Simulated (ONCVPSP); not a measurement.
Cm: ONCV pseudisation with PBEsol, scalar-relativistic reference atom.

```
Element                 : Cm
Generator               : ONCVPSP 4.0.1
Type                    : optimised norm-conserving Vanderbilt (ONCV)
Functional              : PBEsol
Relativity              : scalar-relativistic
Frozen core             : [Rn]
Valence charge          : 10
Reference configuration : 5f7 6d1 7s2
Partial waves           : 7s: rc 2.75 bohr, ncon 3, nbas 7, qcut 2 1/bohr, 2 projectors, debl 3.4 Ha; p scattering state at 0.2 Ha: rc 3.25 bohr, ncon 4, nbas 7, qcut 2.1 1/bohr, 1 projector; 6d: rc 3.95 bohr, ncon 4, nbas 8, qcut 4 1/bohr, 2 projectors, debl 2.2 Ha; 5f: rc 1.15 bohr, ncon 3, nbas 7, qcut 11.1 1/bohr, local
Local potential         : the f channel
Core correction         : Teter function, fcfact 5, rcfact 1.65
```

In the p channel the program set the typed energies aside and used 0.050 Ha.

All-electron outer shells of the reference configuration (PBEsol, scalar-relativistic, ld1.x):

```json
{"shell": "6p", "level (eV)": "-25.98", "outermost node (bohr)": "0.82", "outermost maximum (bohr)": "1.49"}
{"shell": "5f", "level (eV)": "-6.81", "outermost node (bohr)": "0.40", "outermost maximum (bohr)": "0.91"}
{"shell": "7s", "level (eV)": "-4.56", "outermost node (bohr)": "1.60", "outermost maximum (bohr)": "3.23"}
{"shell": "6d", "level (eV)": "-2.03", "outermost node (bohr)": "0.98", "outermost maximum (bohr)": "2.25"}
```

Results:

```json
{"Cutoffs needed": "58 Ha and 127 Ha (the cutoffs (Ha) at which the residual kinetic energy of the hardest occupied pseudo-wave falls to 1 and 0.1 mHa per electron)", "Ghost test": "ghosts flagged at negative energy: s at -285.8 eV, s at -15.1 eV, p at -289.9 eV, p at -23.6 eV, d at -208.3 eV (a further GHOST(-) flag falls on a real empty level of the atom); no localised positive-energy state flagged; a true bound ghost makes a file unfit for plane-wave use", "Configuration tests": "2 of 4 tests not solved or not reliable", "rms error of d²Exc/dni dnj": "9.44 mHa without and 7.89 mHa with the model core"}
```

Generation and tests took about 5.5 s on one core of a shared server CPU.
